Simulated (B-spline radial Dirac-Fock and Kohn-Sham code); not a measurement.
# Scattering functions of Tb⁶⁴⁺

System: the Tb⁶⁴⁺ ion, configuration 1s1.

These are calculated numbers from a radial finite-basis atomic code; the model is Dirac-Fock densities. f₀ is the Fourier transform of the spherical electron density, S the Waller-Hartree incoherent function, and s = sin θ/λ.

```csv
s (Å⁻¹),f₀,S
0,1.000,0.000
0.1,1.000,0.000
0.12,1.000,0.000
0.15,1.000,0.000
0.18,1.000,0.000
0.22,1.000,0.000
0.27,1.000,0.001
0.33,1.000,0.001
0.41,0.999,0.002
0.5,0.999,0.002
0.62,0.998,0.003
0.75,0.997,0.005
0.92,0.996,0.008
1.13,0.994,0.011
1.39,0.991,0.017
1.7,0.987,0.026
2.08,0.981,0.038
2.55,0.971,0.057
3.13,0.957,0.084
3.83,0.937,0.122
4.7,0.907,0.177
5.76,0.866,0.250
7.06,0.809,0.346
```

f₀ starts at the number of electrons, 1. The sum of ⟨r²⟩ over the electrons is 0.0006145 bohr².
